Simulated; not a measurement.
All-electron atom: the lawrencium ion Lr12+ in [Rn] 5f5 (the NIST ground configuration).

Calculated with a radial shooting solver on a logarithmic mesh with Libxc functionals: scalar-relativistic Kohn-Sham, PBE, spin-unpolarised, spherical densities, point nucleus.

Energy parts (eV):
part                       energy
total                 -1020565.02
kinetic                1279272.82
electron-nucleus      -2634667.68
Hartree                 350399.03
exchange-correlation    -15569.18

Orbitals (lengths in bohr, moments of r in powers of bohr; r(max) is where P^2 peaks; r(90%) holds 90 % of the orbital's charge):
| orbital | occ. | eigenvalue (eV) | r(max) | <r^4> | r(90%) |
|---|---|---|---|---|---|
| 1s | 2 | -154594.6 | 0.006451 | 1.032e-07 | 0.0214 |
| 2s | 2 | -30447.34 | 0.04002 | 0.00001330 | 0.0751 |
| 2p | 6 | -24073.98 | 0.03567 | 0.00001404 | 0.0761 |
| 3s | 2 | -8138.599 | 0.1145 | 0.0004691 | 0.182 |
| 3p | 6 | -6416.045 | 0.1206 | 0.0006258 | 0.196 |
| 3d | 10 | -5197.911 | 0.09923 | 0.0004930 | 0.186 |
| 4s | 2 | -2384.226 | 0.2537 | 0.008965 | 0.379 |
| 4p | 6 | -1824.960 | 0.2776 | 0.01345 | 0.420 |
| 4d | 10 | -1360.441 | 0.2799 | 0.01640 | 0.443 |
| 4f | 14 | -900.7911 | 0.2381 | 0.01595 | 0.442 |
| 5s | 2 | -741.3809 | 0.5117 | 0.1363 | 0.745 |
| 5p | 6 | -557.5227 | 0.5751 | 0.2286 | 0.849 |
| 5d | 10 | -391.3380 | 0.6332 | 0.3843 | 0.970 |
| 5f | 5 | -232.8758 | 0.7125 | 0.8535 | 1.19 |
| 6s | 2 | -275.3032 | 1.003 | 1.949 | 1.45 |
| 6p | 6 | -217.8142 | 1.160 | 3.522 | 1.68 |

The highest occupied level is 6p at -217.81 eV. Summed over all electrons, <r^2> = 27.44 bohr^2, which gives a Langevin (diamagnetic) susceptibility term of -21.7 x 10^-6 cm^3/mol. The density falls to 0.001 e/bohr^3 at r = 2.46 bohr. For comparison, the ionisation energy in NIST's Atomic Spectra Database is 244 eV (theoretical). In exact Kohn-Sham theory the highest level is minus the ionisation energy, but local and semilocal functionals leave it too shallow, through self-interaction and a potential that decays too fast; potentials with the right tail come closer.

Beside tabulated values, note that spin-unpolarised runs miss the spin-polarisation part of the exchange energy of open shells, and scalar-relativistic runs lack spin-orbit coupling.

The calculation behind this took 0.17 s of wall time on one thread (processor not recorded).
